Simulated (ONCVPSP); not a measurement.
**Pseudopotential generation for mendelevium: ONCV, PBE, fully relativistic.**

ONCVPSP 4.0.1 input, shortened (lines: element, Z, core and valence counts, functional; n l f; lmax; l rc ep ncon nbas qcut; lloc lpopt rc5 dvloc0; l nproj debl; icmod fcfact rcfact), PBE, fully relativistic:

```
  Md 101.00   15    2        4      upf
    1    0    2.00
    2    0    2.00
    2    1    6.00
    3    0    2.00
    3    1    6.00
    3    2   10.00
    4    0    2.00
    4    1    6.00
    4    2   10.00
    4    3   14.00
    5    0    2.00
    5    1    6.00
    5    2   10.00
    6    0    2.00
    6    1    6.00
    5    3   13.00
    7    0    1.50
    3
    0    2.75    0.00    4    8    2.50
    1    2.25    0.36    5    9    4.00
    2    2.25    0.05    4    9    4.00
    3    1.40    0.00    4    8   11.30
    4    5    1.15    6.00
    0    2    1.70
    1    3    3.90
    2    1    0.90
    3    1    2.50
    0    0.00    0.00
```

Open shells are filled in proportion to 2j + 1.

Question: Is a potential produced?

Answer: No. ONCVPSP 4.0.1 stopped with "ERROR pspot: first pseudo wave function has node, program will stop": the optimised pseudo-wave of the first projector has a node, so the radial equation cannot be inverted for a potential. It happened in the s channel.

Run time: the ONCVPSP run behind this lasted 0.91 s of wall time on one thread (processor not recorded).
